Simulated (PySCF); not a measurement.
Al(Me)(vinyl)(OH) (C₃H₇AlO), SMILES [Al]([CH3])([CH]=C)[OH]. Atoms are numbered in the order given.

```xyz
12

Al    -0.3116     0.1781     0.2608
C     -2.1950     0.2228     0.7431
H     -2.5485    -0.7697     1.0705
H     -2.8221     0.5087    -0.1185
H     -2.3923     0.9376     1.5566
C      0.4306    -0.9716    -1.1323
C      1.7357    -0.9861    -1.4465
H     -0.2110    -1.6534    -1.7105
H      2.1567    -1.6312    -2.2289
H      2.4660    -0.3464    -0.9333
O      0.7365     1.2175     1.1233
H      1.6819     1.3090     1.0013
```
Charge 0, spin multiplicity 1.

Geometry: PBE0-D3(BJ)/def2-SVP. The structure was generated by enumeration; whether it is a known compound was not checked. Other conformers were not sampled.

Level of theory: M06-2X/def2-TZVP (PySCF).

ESP charges are fitted to the potential on shells at 1.4 to 2.0 van der Waals radii. Atomic charges (e):

| atom | meta-Löwdin | Mulliken | IAO | ESP fit | Löwdin |
|---|---|---|---|---|---|
| Al1 | 1.00 | 0.66 | 1.19 | 1.15 | 0.14 |
| C2 | -0.66 | -0.67 | -0.82 | -0.82 | -0.49 |
| H3 | 0.13 | 0.15 | 0.15 | 0.15 | 0.14 |
| H4 | 0.13 | 0.15 | 0.15 | 0.15 | 0.14 |
| H5 | 0.13 | 0.16 | 0.16 | 0.20 | 0.14 |
| C6 | -0.41 | -0.33 | -0.52 | -0.62 | ___ |
| C7 | -0.20 | -0.25 | -0.25 | -0.24 | -0.20 |
| H8 | 0.12 | 0.14 | 0.15 | 0.20 | ___ |
| H9 | 0.11 | 0.13 | 0.14 | 0.17 | ___ |
| H10 | 0.10 | 0.11 | 0.13 | 0.11 | ___ |
| O11 | -0.79 | -0.57 | -0.84 | -0.89 | ___ |
| H12 | 0.35 | 0.32 | 0.36 | 0.44 | 0.18 |

### Question
Fill in the missing entries. (The exact figures need the calculation; the answer reports its results.)

### Answer

- C6, Löwdin: -0.30
- H8, Löwdin: 0.14
- H9, Löwdin: 0.12
- H10, Löwdin: 0.12
- O11, Löwdin: -0.13
